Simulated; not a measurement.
The gradient vanishes at this geometry of H7Si3 (point group C2v).

```xyz
10

Si     1.9007     0.2655     0.0000
Si     0.0001    -1.0379     0.0000
Si    -1.9010     0.2650     0.0000
H      3.1479     1.1166     0.0000
H      2.6936    -1.0528     0.0000
H      0.9326     1.4581     0.0000
H      0.0009    -2.5347     0.0000
H     -3.1482     1.1161     0.0000
H     -2.6939    -1.0532     0.0000
H     -0.9329     1.4575     0.0000
```
Charge 0, spin multiplicity 2.

Task: Minimum or saddle, according to B3LYP (VWN5)/def2-TZVP, unrestricted as run?

Result: Saddle of order 3, 1934i, 1224i, 122i cm⁻¹. Harmonic wavenumbers (cm⁻¹): 1934i, 1224i, 122i, 105, 303, 324 (the lowest ones). The lowest imaginary mode moves mainly H5, H9, H10, H6, H4. Stepping along it and relaxing lowers the energy by 129.7 kcal/mol: the bonds are kept (that point against this one: H–Si 1.48/1.49 against 1.50/1.51/1.54 Å; sorted bond angles differing by up to 67°, perhaps another electronic state), and the point group is then Cs (minimum). At the final point <S²> = 0.75.  So large a drop along so stiff a mode may mean that the electronic configuration changes on the way.
